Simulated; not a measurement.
All-electron atom: Pd V in [Kr] 4d6.

Calculated with a radial shooting solver on a logarithmic mesh with Libxc functionals: scalar-relativistic Kohn-Sham, PBE, spin-unpolarised, spherical densities, point nucleus.

Energy parts (Ry):
part                        energy
total                 -10083.43056
kinetic                10459.78215
electron-nucleus      -24185.44106
Hartree                 3926.06938
exchange-correlation    -283.84103

Orbitals (lengths in bohr, moments of r in powers of bohr; <r^-3> diverges for s and p1/2):
| orbital | occ. | eigenvalue (Ry) | <r> | <1/r> | <r^-3> | <r^2> |
|---|---|---|---|---|---|---|
| 1s | 2 | -1780.588 | 0.03185 | 48.24 | - | 0.001371 |
| 2s | 2 | -263.7543 | 0.1383 | 10.94 | - | 0.02256 |
| 2p | 6 | -236.9206 | 0.1206 | 10.58 | 3504 | 0.01777 |
| 3s | 2 | -51.14432 | 0.3792 | 3.828 | - | 0.1645 |
| 3p | 6 | -42.32488 | 0.3786 | 3.647 | 618.6 | 0.1665 |
| 3d | 10 | -28.32504 | 0.3574 | 3.420 | 84.22 | 0.1524 |
| 4s | 2 | -10.51822 | 0.9322 | 1.476 | - | 0.9820 |
| 4p | 6 | -7.94946 | 1.013 | 1.336 | 104.6 | 1.169 |
| 4d | 6 | -4.20893 | 1.250 | 1.055 | 9.665 | 1.827 |

The highest occupied level is 4d at -57.265 eV. For comparison, the ionisation energy in NIST's Atomic Spectra Database is 61 eV (theoretical). In exact Kohn-Sham theory the highest level is minus the ionisation energy, but local and semilocal functionals leave it too shallow, through self-interaction and a potential that decays too fast; potentials with the right tail come closer. The density falls to 0.001 e/bohr^3 at r = 2.94 bohr.

Beside tabulated values, note that spin-unpolarised runs miss the spin-polarisation part of the exchange energy of open shells.

The calculation behind this took 0.11 s of wall time on one thread (processor not recorded).
